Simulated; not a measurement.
**Four-centre ligand exchange**

Start structure (CH4AlBrCl2, singlet), relaxed at PBE0-D4/def2-TZVP:

```xyz
9
angstrom
Al -0.6328 -0.0821 -0.4401
C 0.0536 -0.8027 1.2167
Cl -0.0070 -0.8937 -2.2968
Cl -2.4717 0.9417 -0.4836
H 1.4509 1.5843 -1.9579
Br 1.0559 2.1240 -0.6973
H -0.0843 -0.1022 2.0442
H 1.1157 -1.0468 1.1400
H -0.4803 -1.7226 1.4748
```

The step: CH₃AlCl₂ ([CH3][Al]([Cl])[Cl]) + HBr → AlBrCl₂ ([Cl][Al]([Cl])[Br]) + CH₄; bonds formed: C2–H5; dative contacts that become bonds: Al1–Br6; bonds broken: Al1–C2, H5–Br6. Computed with an electronic-structure code (basis: def2-TZVPP and def2-QZVPP); correlated methods freeze the cores. Filled d shells of the heavier atoms are correlated. The def2 sets are not built for correlating such inner shells, so the correlated values are less sure here. Extrapolation: Hartree–Fock as exp(−7.88 √X), correlation as X^−2.97. Energies below are by CCSD(T) at an estimated basis limit (MP2 extrapolated from triple and quadruple zeta, plus CCSD(T) − MP2 in triple zeta).

**Question.** What are the electronic barrier and the energy of the step, from the start structure to the end structure? (Judge from chemistry; the value comes from the calculation.)

**Answer.** By the calculation: Barrier 0.529 eV; step energy -1.359 eV (downhill); reverse barrier, their difference, 1.888 eV. Barrier and step energy count from the start structure, the reverse barrier from the end structure.

The saddle point: One imaginary mode of 603i cm⁻¹.
```
   pair  start (Å)  saddle (Å)  end (Å)
Al1–Br6       2.79        2.58     2.24
  C2–H5       4.21        1.69     1.10
 Al1–C2       1.93        2.01     2.81
 H5–Br6       1.43        1.57     2.88
```

Zero-point energy (harmonic, PBE0-D4): ZPE is 1.262 eV at the start and 1.224 eV at the saddle, so the barrier goes from 0.529 to 0.491 eV.

T1 diagnostic: at most 0.008. The end structure is not quite a true minimum (one mode of 32i cm⁻¹).

Labels in which every atom is bracketed show which atoms are joined, not bond orders.

For scale, one of the runs: CCSD(T)/def2-TZVPP, 261 basis functions, launched by `dft run in.yaml --threads 8 --pin off --events-out ev --progress --plain --max-ram 19148MiB`. The run took 2.4 min on 8 CPU threads of an Arm Neoverse V1 (shared host), with 5.8 GiB of host memory at its peak.
